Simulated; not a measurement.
Consider the substitution at a C–C bond: `CC[SiH2]P` + NH₃ → `NC[SiH2]P` + CH₄.

Computed with an electronic-structure code on PBE0-D4/def2-TZVP structures; ΔE is electronic, products minus reactants. CCSD(T)/CBS is the MP2 limit (def2-TZVPP, def2-QZVPP) plus CCSD(T) − MP2 in def2-TZVPP, frozen cores. This one scheme is used for every species. DFT in def2-TZVPP. B3LYP here is the variant with VWN-RPA as its local correlation; programs differ in this. Each species was taken in one conformer, which may not be the lowest.

`CC[SiH2]P`:

```xyz
13

C     0.048    1.515   -0.793
C     0.752    0.167   -0.918
Si   -0.069   -1.210    0.059
P    -0.085   -0.668    2.253
H     0.536    2.280   -1.402
H     0.047    1.873    0.239
H    -0.994    1.453   -1.118
H     1.792    0.246   -0.583
H     0.793   -0.148   -1.966
H    -1.443   -1.455   -0.465
H     0.709   -2.474   -0.064
H    -0.888   -1.782    2.618
H    -1.200    0.205    2.139
```

NH₃:

Z-matrix (Å, degrees):
```
N
H 1 1.013
H 1 1.013 2 107.1
H 1 1.013 2 107.1 3 -114.5
```

`NC[SiH2]P`:

Z-matrix (Å, degrees):
```
C
Si 1 1.884
N 1 1.456 2 110.5
H 1 1.096 2 106.6 3 118.4
H 1 1.103 2 108.9 3 -127.5
P 2 2.261 1 108.0 3 57.1
H 2 1.490 1 109.5 3 179.9
H 2 1.486 1 110.7 3 -59.7
H 3 1.012 1 111.4 2 -178.5
H 3 1.012 1 111.3 2 -58.8
H 6 1.419 2 94.2 1 178.4
H 6 1.421 2 94.2 1 84.3
```

CH₄:

```xyz
5

C     0.000    0.000    0.000
H    -0.655    0.813    0.314
H     0.186   -0.663    0.845
H     0.945    0.411   -0.355
H    -0.477   -0.561   -0.804
```

Task: Is it downhill or uphill in electronic energy at CCSD(T)/CBS, and by how much? (An estimate is asked.)

Result: Computed: Uphill: ΔE = +39.6 kJ/mol.

Task: What do these levels give: PBE-D4, r2SCAN-D4, PBE0-D4, B2PLYP, B3LYP, HF/def2-TZVPP, SCS-MP2/def2-TZVPP, CCSD(T)/def2-TZVPP, HF/def2-QZVPP, MP2/def2-QZVPP, SCS-MP2/def2-QZVPP, HF/CBS(def2)? (Estimate.)

Result: Computed: PBE-D4 34.0, r2SCAN-D4 35.7, PBE0-D4 36.0, B2PLYP 34.9, B3LYP 31.6, HF/def2-TZVPP 33.4, SCS-MP2/def2-TZVPP 38.6, CCSD(T)/def2-TZVPP 38.5, HF/def2-QZVPP 33.7, MP2/def2-QZVPP 41.7, SCS-MP2/def2-QZVPP 39.3, HF/CBS(def2) 33.7 kJ/mol.

Largest T1 diagnostic among the species: 0.012.

In def2-TZVPP, CCSD(T) changes the Hartree–Fock value by +5.1 kJ/mol (the triples alone add +0.2 kJ/mol) and MP2 changes it by +7.5 kJ/mol.

Wall times of runs on species here (4 to 13 atoms): PBE0-D4/def2-TZVPP single point (4 runs), 0.25 to 3.3 s each on 2 to 4 threads; PBE-D4/def2-TZVPP single point (4 runs), 0.3 to 2.8 s each on 2 to 4 threads; CCSD(T)/def2-QZVPP single point (2 runs), 4.8 to 10 s each on 2 threads; PBE0-D4/def2-TZVP vibrational analysis (3 runs), 1.7 s to 2.8 min each on 2 to 4 threads; MP2/def2-QZVPP single point (2 runs), 17 to 33 s each on 4 threads; CCSD(T)/def2-TZVPP single point (4 runs), 0.55 s to 2.4 min each on 2 to 4 threads. They ran on AMD EPYC 7R13 or Arm Neoverse V2 (where recorded). Some hosts were shared, so the times are rough. The program was a development build.
